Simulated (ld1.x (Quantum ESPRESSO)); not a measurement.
Logarithmic derivatives: Tb (Z = 65), PAW

Tb, PAW, made with ld1.x (Quantum ESPRESSO) 7.5 (PBEsol, fully relativistic). Core [Kr] 4d10, reference 4f9 5s2 5p6 5d0 6s2 6p0. Waves: 5s (bound): rcut 2.20, rcutus 2.85 bohr; 6s (bound): rcut 2.20, rcutus 2.85 bohr; 5p (bound): rcut 2.10, rcutus 2.20 bohr; 6p (bound, empty): rcut 2.10, rcutus 2.20 bohr; 5d (bound, empty): rcut 2.45, rcutus 3.30 bohr; 5d channel at 0.75 Ry: rcut 2.45, rcutus 3.30 bohr; 4f (bound): rcut 1.30, rcutus 1.40 bohr; 4f channel at 0.55 Ry: rcut 1.30, rcutus 1.40 bohr. Local part: all-electron potential smoothed inside 3.25 bohr (lloc = -2). Core correction: Bessel-smoothed model core, default radius (core density twice the valence density). Augmentation charge: BESSEL, radius 1.15 bohr.

Open shells are filled in proportion to 2j + 1 (rel_dist='average').

The phase is arctan(r·u′/u) with u = r·R(r), unwrapped; energies in Ry, scanned from -5 to 5 Ry. A pole is an energy at which the radial function vanishes at the test radius. The pseudo phase is shifted by a multiple of π to meet the all-electron one at the reference energy, and phase errors are pseudo minus all-electron; the curves can meet again beyond the range given. Levels narrower than the energy grid can be missing from the lists of poles.

```csv
channel,radius (bohr),reference energy (Ry),"poles, all-electron","poles, pseudo",unbroken range about the reference energy with phases within 0.05 rad,phase error 1 Ry above the reference energy (rad)
p1/2,3.60,-0.10,"-2.03, 1.70","-2.03, 1.71",below 3.4,+0.001
p3/2,3.60,-0.08,"-1.70, 1.93","-1.70, 1.94",below 3.7,+0.001
d3/2,3.60,-0.11,"0.26, 3.53","0.26, 3.54",the whole range,-0.000
d5/2,3.60,-0.09,"0.30, 3.60","0.30, 3.61",the whole range,-0.000
f5/2,3.60,-0.26,"-0.24, 2.34","-0.24, 2.40",below 3.2,+0.000
f7/2,3.60,-0.20,"-0.18, 2.35","-0.18, 2.41",below 3.2,+0.000
```

The ghost test of this file was not conclusive.

Phases in the f5/2 channel:

```tsv
E (Ry)	all-electron	pseudo
-5.00	1.452	1.452
-4.74	1.449	1.449
-4.48	1.446	1.446
-4.22	1.443	1.443
-3.96	1.439	1.439
-3.70	1.435	1.435
-3.44	1.431	1.431
-3.18	1.426	1.426
-2.92	1.420	1.421
-2.66	1.414	1.415
-2.40	1.408	1.408
-2.14	1.400	1.400
-1.88	1.391	1.391
-1.62	1.380	1.381
-1.36	1.368	1.368
-1.10	1.352	1.352
-0.84	1.332	1.332
-0.58	1.303	1.303
-0.32	1.204	1.204
-0.06	-1.873	-1.873
0.20	-1.950	-1.950
0.46	-2.065	-2.065
0.72	-2.301	-2.300
0.98	-2.925	-2.922
1.24	-3.902	-3.895
1.50	-4.351	-4.344
1.76	-4.534	-4.527
2.02	-4.633	-4.625
2.28	-4.700	-4.689
2.54	-4.754	-4.739
2.80	-4.806	-4.784
3.06	-4.865	-4.830
3.32	-4.951	-4.885
3.58	-5.112	-4.961
3.84	-5.577	-5.093
4.10	-6.844	-5.392
4.36	-7.430	-6.254
4.62	-7.613	-7.160
4.88	-7.699	-7.476
```

Timing: the calculation behind this took 2.8 s of wall time on one thread (processor not recorded).
